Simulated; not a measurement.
Results of a calculation; reference values are marked as such.
Ta2+, 71 electrons, occupied as [Xe] 4f14 5d1 5f2 (not the ground configuration). Level of theory: Dirac Kohn-Sham, PBE, spin-unpolarised, spherical densities, finite nucleus; open shells fill j = l - 1/2 first; Fermi nuclear charge, rms radius 5.3507 fm (a radial shooting solver on a logarithmic mesh with Libxc functionals).

Unscreened Slater integrals over Kohn-Sham orbitals (hartree). Large and small components are both included. Empty in this configuration: 5d5/2.

integral             value
F0(5f5/2,5f5/2)    0.19470
F2(5f5/2,5f5/2)    0.10338
F4(5f5/2,5f5/2)   0.067819
F0(5f5/2,5d3/2)    0.24610
F2(5f5/2,5d3/2)   0.065993
G1(5f5/2,5d3/2)   0.046305
G3(5f5/2,5d3/2)   0.027735
F0(5f5/2,4f7/2)    0.25419
F2(5f5/2,4f7/2)   0.016322
F4(5f5/2,4f7/2)  0.0049019
G2(5f5/2,4f7/2)  0.0042329
G4(5f5/2,4f7/2)  0.0030081
G6(5f5/2,4f7/2)  0.0022541
F0(5f5/2,4f5/2)    0.25427
F2(5f5/2,4f5/2)   0.015984
F4(5f5/2,4f5/2)  0.0048000
G0(5f5/2,4f5/2)  0.0044478
G2(5f5/2,4f5/2)  0.0042277
G4(5f5/2,4f5/2)  0.0029952
F0(5f5/2,5d5/2)    0.24569
F2(5f5/2,5d5/2)   0.067988
F4(5f5/2,5d5/2)   0.033294
G1(5f5/2,5d5/2)   0.049360
G3(5f5/2,5d5/2)   0.029524
G5(5f5/2,5d5/2)   0.020618
F0(5d3/2,5d3/2)    0.51661
F2(5d3/2,5d3/2)    0.27124
F0(5d3/2,4f7/2)    0.66007
F2(5d3/2,4f7/2)    0.16244
G3(5d3/2,4f7/2)   0.058159
G5(5d3/2,4f7/2)   0.044907
F0(5d3/2,4f5/2)    0.66119
F2(5d3/2,4f5/2)    0.16003
G1(5d3/2,4f5/2)   0.065955
G3(5d3/2,4f5/2)   0.056336
F0(5d3/2,5d5/2)    0.51031
F2(5d3/2,5d5/2)    0.26785
G2(5d3/2,5d5/2)    0.26763
G4(5d3/2,5d5/2)    0.17751
F0(4f7/2,4f7/2)     1.4457
F2(4f7/2,4f7/2)    0.69230
F4(4f7/2,4f7/2)    0.43538
F6(4f7/2,4f7/2)    0.31351
F0(4f7/2,4f5/2)     1.4569
F2(4f7/2,4f5/2)    0.69793
F4(4f7/2,4f5/2)    0.43898
G2(4f7/2,4f5/2)    0.69540
G4(4f7/2,4f5/2)    0.43747
G6(4f7/2,4f5/2)    0.31506
F0(4f7/2,5d5/2)    0.64577
F2(4f7/2,5d5/2)    0.15493
F4(4f7/2,5d5/2)   0.074017
G1(4f7/2,5d5/2)   0.063480
G3(4f7/2,5d5/2)   0.054332
G5(4f7/2,5d5/2)   0.042087
F0(4f5/2,4f5/2)     1.4683
F2(4f5/2,4f5/2)    0.70380
F4(4f5/2,4f5/2)    0.44277
F0(4f5/2,5d5/2)    0.64683
F2(4f5/2,5d5/2)    0.15260
F4(4f5/2,5d5/2)   0.072391
G1(4f5/2,5d5/2)   0.060764
G3(4f5/2,5d5/2)   0.052508
G5(4f5/2,5d5/2)   0.040783
F0(5d5/2,5d5/2)    0.50427
F2(5d5/2,5d5/2)    0.26485
F4(5d5/2,5d5/2)    0.17565

The run behind this took 0.21 s of wall time on one thread (processor not recorded).
